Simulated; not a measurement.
CH8OSSi2 can be A, `[SiH3]OC([SiH3])S`, or B, `C[SiH](S)O[SiH3]`.

Calculated with an electronic-structure code (gas phase, PBE0-D4/def2-TZVP geometries, no zero-point term in ΔE). CCSD(T)/CBS adds triple-zeta CCSD(T) − MP2 to the extrapolated MP2 energy (def2 sets, frozen cores). Functionals use def2-TZVPP. B3LYP here is the variant with VWN-RPA as its local correlation; programs differ in this. One conformer a species, not always the lowest.

Problem. Which is lower in electronic energy at CCSD(T)/CBS, and by how much? (Estimate.)

Solution. Computed: B, by 79.7 kcal/mol.

Problem. Give E(B) − E(A) in kcal/mol with B3LYP-D4, CCSD(T)/def2-TZVPP, B3LYP, MP2/def2-TZVPP, ωB97M-V, PBE-D4, CCSD/def2-TZVPP. (Estimate.)

Solution. The calculation gave: B3LYP-D4 -77.6, CCSD(T)/def2-TZVPP -78.6, B3LYP -78.1, MP2/def2-TZVPP -81.1, ωB97M-V -78.8, PBE-D4 -74.2, CCSD/def2-TZVPP -79.7. None reverses the order clearly.

Largest T1 diagnostic: 0.012.

From PBE to PBE0 (25 % exact exchange), in def2-TZVPP and without D4, E(B) − E(A) moves by −3.2 kcal/mol. In def2-TZVPP, CCSD(T) changes the Hartree–Fock value by +4.7 kcal/mol (the triples alone add +1.2 kcal/mol) and MP2 changes it by +2.2 kcal/mol.

Wall times of runs on species here (13 atoms): PBE-D4/def2-TZVPP single point (2 runs), 2.6 to 4.2 s each; CCSD(T)/def2-TZVPP single point (2 runs), 2.8 to 6.6 min each. They ran on 4 threads of Arm Neoverse V1 or Intel Xeon Platinum 8488C. The hosts were shared, and the program was a development build.
